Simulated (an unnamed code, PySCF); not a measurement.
This PySCF input computes a r2SCAN/def2-TZVPD energy:

```python
from pyscf import gto, scf, dft

mol = gto.M(
    atom='''
    C    -2.42956915    0.23161949   -0.22362836
    C    -1.02485410    0.41971847    0.35357583
    C    -0.01323258   -0.33430258   -0.50003007
    S     1.66925762   -0.19644793    0.26799349
    H    -2.72075701   -0.81937018   -0.22368972
    H    -3.15000360    0.77896397    0.38257465
    H    -2.49480775    0.60946303   -1.24472208
    H    -0.77171117    1.48264684    0.37504922
    H    -0.99174765    0.05270141    1.38202476
    H     0.06069889    0.03953640   -1.51904958
    H    -0.19531939   -1.40974798   -0.51169328
    H     1.90783705    1.11569498    0.04633173
    H     2.45362390   -0.60893391   -0.75422594
    ''',
    basis='def2-tzvpd',
    charge=1,
    spin=0,
    verbose=4,
)

mf = dft.RKS(mol, xc='r2scan').density_fit(auxbasis='def2-universal-jkfit')
mf.grids.level = 4
mf.conv_tol = 1e-9
mf.max_cycle = 100
mf.max_memory = 1500
mf.kernel()
if not mf.converged:
    mf = mf.newton()
    mf.kernel(mf.make_rdm1())
mf.analyze()
```

### Question
Write an input for the same energy in the unnamed code and say what it gives.

### Answer

Unnamed-code input:
```yaml
crystal:
  periodic: [false, false, false]
  atoms:
    - {symbol: C, position_ang: [-2.42956915, 0.23161949, -0.22362836]}
    - {symbol: C, position_ang: [-1.02485410, 0.41971847, 0.35357583]}
    - {symbol: C, position_ang: [-0.01323258, -0.33430258, -0.50003007]}
    - {symbol: S, position_ang: [1.66925762, -0.19644793, 0.26799349]}
    - {symbol: H, position_ang: [-2.72075701, -0.81937018, -0.22368972]}
    - {symbol: H, position_ang: [-3.15000360, 0.77896397, 0.38257465]}
    - {symbol: H, position_ang: [-2.49480775, 0.60946303, -1.24472208]}
    - {symbol: H, position_ang: [-0.77171117, 1.48264684, 0.37504922]}
    - {symbol: H, position_ang: [-0.99174765, 0.05270141, 1.38202476]}
    - {symbol: H, position_ang: [0.06069889, 0.03953640, -1.51904958]}
    - {symbol: H, position_ang: [-0.19531939, -1.40974798, -0.51169328]}
    - {symbol: H, position_ang: [1.90783705, 1.11569498, 0.04633173]}
    - {symbol: H, position_ang: [2.45362390, -0.60893391, -0.75422594]}
basis:
  gaussian:
    orbitals: def2-TZVPD
hamiltonian:
  xc: {name: r2SCAN}
total_charge: 1
output: {forces: true}
```
It gives -517.59212 Eh, and PySCF -517.59224 Eh, a difference of 0.12 mEh, from the treatment of integrals and grids.

It need not be the lowest isomer of its formula.
